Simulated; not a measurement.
Reactions of C2H7BSeSi, SMILES `C=C([SeH])B[SiH3]`.

Computed with an electronic-structure code on PBE0-D4/def2-TZVP structures; ΔE is electronic, products minus reactants. CBS: MP2 limit from def2 TZ/QZ plus the TZ coupled-cluster correction, frozen cores. Functionals use def2-TZVPP. For Ga, Ge, Se outer-core shells are correlated without core-valence functions, which leaves a few kJ/mol of doubt a bond. Scalar relativity is left out up to krypton. One conformer a species, not always the lowest.

| reaction | PBE0-D4 (kcal/mol) | CCSD/CBS(def2) (kcal/mol) | HF/CBS(def2) (kcal/mol) |
| --- | --- | --- | --- |
| `C=C([SeH])B[SiH3]` + `C[O][GeH3]` → `COB[SiH3]` + `C=[C]([GeH3])[SeH]` | -21.5 | -22.1 | -20.5 |
| `C=C([SeH])B[SiH3]` + `CCBCN` → `CCBB[SiH3]` + `C=C([SeH])CN` | 8.7 | 10.0 | 10.5 |
| `C=C([SeH])B[SiH3]` + `CCN` → `CB[SiH3]` + `C=C([SeH])CN` | 0.5 | 1.0 | 1.5 |
| `C=C([SeH])B[SiH3]` + `CSCN` → `CSB[SiH3]` + `C=C([SeH])CN` | -24.3 | -23.5 | -21.6 |
| `C=C([SeH])B[SiH3]` + `[OH][GaH][F]` → `[F][GaH][SeH]` + `C=C(O)B[SiH3]` | -10.4 | -6.5 | -10.0 |
| `C=C([SeH])B[SiH3]` + `BS[CH2][GeH3]` → `BSCB[SiH3]` + `C=[C]([GeH3])[SeH]` | 4.6 | 4.0 | 3.1 |
| `C=C([SeH])B[SiH3]` + `B[CH2][GeH2][F]` → `B[CH2][GeH2][SeH]` + `C=C(F)B[SiH3]` | 4.9 | 7.4 | 5.7 |
| `C=C([SeH])B[SiH3]` + `CN(C)CO` → `CN(C)B[SiH3]` + `C=C([SeH])CO` | -32.3 | -32.7 | -30.9 |

(1) Give the CCSD(T)/CBS values in the same order. (Best estimate.)

Largest T1 diagnostic: 0.015, for `[OH][GaH][F]`.

Results:

(1) The calculation gave: -22.0, 10.2, 1.4, -23.8, -6.1, 4.6, 7.9, -32.7 kcal/mol.

Wall-clock times of runs on species here (5 to 15 atoms): PBE0-D4/def2-TZVPP single point (22 runs), 1 to 6 s each on 2 to 4 threads; CCSD(T)/def2-TZVPP single point (22 runs), 9 s to 16 min each on 2 to 4 threads, plus one NVIDIA H100 GPU for one of the runs. They ran on various AMD EPYC, Arm Neoverse and Intel Xeon processors (where recorded). Some hosts and some GPUs were shared with other jobs. The program was a development build.
